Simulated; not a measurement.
Reaction (ligand exchange at the Si–C bond): `F[SiH2][CH2][AlH2]` + `N[SiH](O)F` → `O[SiH](F)N[SiH2]F` + `[CH3][AlH2]`

Computed with an electronic-structure code on PBE0-D4/def2-TZVP structures; ΔE is electronic, products minus reactants. CBS: MP2 limit from def2 TZ/QZ plus the TZ coupled-cluster correction, frozen cores. This one scheme is used for every species. DFT in def2-TZVPP. B3LYP here is the variant with VWN-RPA as its local correlation; programs differ in this. HSE06 is defined as in plane-wave codes. Each species was taken in one conformer, which may not be the lowest.

| level | ΔE (kcal/mol) | difference from CCSD(T)/CBS |
| --- | --- | --- |
| PBE-D4 | -11.2 | 1.5 |
| B97M-V | -12.7 | 0.0 |
| PBE0-D4 | -11.6 | 1.1 |
| B3LYP-D4 | -13.2 | -0.5 |
| PBE-QIDH | -12.2 | 0.5 |
| BLYP | -12.6 | 0.1 |
| r2SCANh | -12.2 | 0.5 |
| HSE06 | -11.4 | 1.3 |
| LC-ωPBE | -11.6 | 1.1 |
| HF/def2-SVP | -14.2 | -1.5 |
| CCSD(T)/CBS | -12.7 | 0 |

Largest T1 diagnostic among the species: 0.012.

In def2-TZVPP, CCSD(T) changes the Hartree–Fock value by +1.7 kcal/mol (the triples alone add +0.2 kcal/mol) and MP2 changes it by +1.7 kcal/mol. From BLYP to BHLYP (50 % exact exchange), in def2-TZVPP and without D4, ΔE moves by −1.0 kcal/mol.

CCSD(T)/CBS has its own doubt, a few kJ/mol and more with outer-core shells, so smaller differences from it don't rank the levels.

Wall-clock times of runs on species here (7 to 11 atoms): PBE-D4/def2-TZVPP single point (4 runs), 1.3 to 3.8 s each on 2 threads, plus one NVIDIA H100 GPU for one of the runs; PBE0-D4/def2-TZVP vibrational analysis (3 runs), 36 s to 2.9 min each on 2 threads. They ran on AMD EPYC 7R13 or Arm Neoverse V1 (where recorded). Some hosts and some GPUs were shared, so the times are rough. The program was a development build.
